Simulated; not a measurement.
Computed with an electronic-structure code on PBE0-D4/def2-TZVP structures; ΔE is electronic, products minus reactants. CBS: MP2 limit from def2 TZ/QZ plus the TZ coupled-cluster correction, frozen cores. This one scheme is used for every species. One conformer a species, not always the lowest. Close contacts that the SMILES don't draw, and that count in the energies: Cl···Al 2.53 Å in `[AlH2][SiH2][SiH2]Cl`.

Consider the cleavage of the Si–Al bond: `[AlH2][SiH2][SiH2]Cl` + H–F → `F[SiH2][SiH2]Cl` + `[AlH3]`.

`[AlH2][SiH2][SiH2]Cl`:

Cartesian coordinates in Å:
```
Al 1.000 -1.204 0.968
Si 0.937 0.888 -0.355
Si -1.356 0.526 -0.610
Cl -1.464 -1.374 0.411
H 1.547 -2.513 0.260
H 0.928 -1.060 2.546
H 1.537 0.937 -1.718
H 1.120 2.217 0.292
H -2.317 1.366 0.148
H -1.933 0.218 -1.943
```

H–F:

Cartesian coordinates in Å:
```
F -0.194 0.358 -0.215
H 0.194 -0.358 0.215
```

`F[SiH2][SiH2]Cl`:

```xyz
8

F     2.190   -0.230   -0.821
Si    1.133    0.125    0.335
Si   -1.055   -0.162   -0.457
Cl   -2.266    0.329    1.143
H     1.383   -0.778    1.487
H     1.349    1.535    0.747
H    -1.349   -1.563   -0.850
H    -1.385    0.744   -1.585
```

`[AlH3]`:

```xyz
4

Al    0.000    0.000    0.000
H    -0.331    0.595    1.432
H    -0.858   -1.203   -0.576
H     1.189    0.607   -0.856
```

```csv
species,CCSD/def2-TZVPP energy (Eh)
`[AlH2][SiH2][SiH2]Cl`,-1283.44536
H–F,-100.33828
`F[SiH2][SiH2]Cl`,-1140.05624
`[AlH3]`,-243.75918
```

(1) Work out ΔE.

Largest T1 diagnostic among the species: 0.012.

Results:

(1) ΔE = (-1140.05624) + (-243.75918) − (-1283.44536) − (-100.33828) = -0.03178 Eh = -0.86 eV. CCSD(T)/CBS gives -0.77 eV.

The D4 term adds +0.13 eV with B3LYP and +0.07 eV with PBE0; it sums over pairs of atoms, weighted by their polarisabilities, and B3LYP, whose exchange is more repulsive, gets the larger term. In def2-TZVPP, CCSD(T) changes the Hartree–Fock value by +0.61 eV (the triples alone add +0.09 eV) and MP2 changes it by +0.57 eV.

B3LYP here is the variant with VWN-RPA as its local correlation; programs differ in this.

Wall-clock times of runs on species here (2 to 10 atoms): PBE0-D4/def2-TZVPP single point (4 runs), 0.15 to 5.5 s each on 2 threads; CCSD(T)/def2-TZVPP single point (4 runs), 0.25 s to 6.7 min each on 2 threads, plus one NVIDIA H100 GPU for one of the runs; PBE0-D4/def2-TZVP vibrational analysis (3 runs), 1.2 s to 3.6 min each on 2 threads; PBE0-D4/def2-TZVP relaxation (4 runs), 0.76 to 37 s each on 2 threads. They ran on AMD EPYC 7R13 or Arm Neoverse V2 (where recorded). Some hosts and some GPUs were shared, and the program was a development build.
